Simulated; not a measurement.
Results of a calculation; reference values are marked as such.
Species: Ar2+. Configuration: [Ne] 3s2 3p3.5 4f0.5 (fractional occupations, a model configuration).

Code: a radial shooting solver on a logarithmic mesh with Libxc functionals. Model: scalar-relativistic Kohn-Sham, RPBE, spin-polarised, spherical densities, finite nucleus; open shells are filled with parallel spins first; Fermi nuclear charge, rms radius 3.4274 fm.

Energy parts (hartree):
part                       energy
total                  -527.22002
kinetic                 530.06413
electron-nucleus      -1238.40124
Hartree                 211.08289
exchange-correlation    -29.96580

Orbitals (lengths in bohr, moments of r in powers of bohr; <r^-3> diverges for s and p1/2; r(90%) holds 90 % of the orbital's charge):
[
 {"orbital": "1s up", "occ.": "1", "eigenvalue (hartree)": "-116.0795", "<r^-3>": "-", "r(90%)": "0.153", "<1/r>": "17.70"},
 {"orbital": "1s down", "occ.": "1", "eigenvalue (hartree)": "-116.0584", "<r^-3>": "-", "r(90%)": "0.153", "<1/r>": "17.70"},
 {"orbital": "2s up", "occ.": "1", "eigenvalue (hartree)": "-12.25831", "<r^-3>": "-", "r(90%)": "0.645", "<1/r>": "3.560"},
 {"orbital": "2s down", "occ.": "1", "eigenvalue (hartree)": "-12.24102", "<r^-3>": "-", "r(90%)": "0.644", "<1/r>": "3.559"},
 {"orbital": "2p up", "occ.": "3", "eigenvalue (hartree)": "-9.79420", "<r^-3>": "127.3", "r(90%)": "0.622", "<1/r>": "3.459"},
 {"orbital": "2p down", "occ.": "3", "eigenvalue (hartree)": "-9.76715", "<r^-3>": "127.1", "r(90%)": "0.622", "<1/r>": "3.458"},
 {"orbital": "3s up", "occ.": "1", "eigenvalue (hartree)": "-2.09453", "<r^-3>": "-", "r(90%)": "1.94", "<1/r>": "1.060"},
 {"orbital": "3s down", "occ.": "1", "eigenvalue (hartree)": "-1.95835", "<r^-3>": "-", "r(90%)": "1.97", "<1/r>": "1.055"},
 {"orbital": "3p up", "occ.": "3", "eigenvalue (hartree)": "-1.52488", "<r^-3>": "13.44", "r(90%)": "2.16", "<1/r>": "0.9516"},
 {"orbital": "3p down", "occ.": "0.5", "eigenvalue (hartree)": "-1.39566", "<r^-3>": "13.15", "r(90%)": "2.22", "<1/r>": "0.9390"},
 {"orbital": "4f up", "occ.": "0.5", "eigenvalue (hartree)": "-0.20974", "<r^-3>": "0.009773", "r(90%)": "9.14", "<1/r>": "0.1803"}
]

The highest occupied level is 4f up at -5.707 eV. The electron density at the nucleus is 4363 e/bohr^3 (large components only). Spin moment in Bohr magnetons: 3. The density falls to 0.001 e/bohr^3 at r = 3.17 bohr.

The run behind this needed 0.25 s of wall time on one thread (processor not recorded).
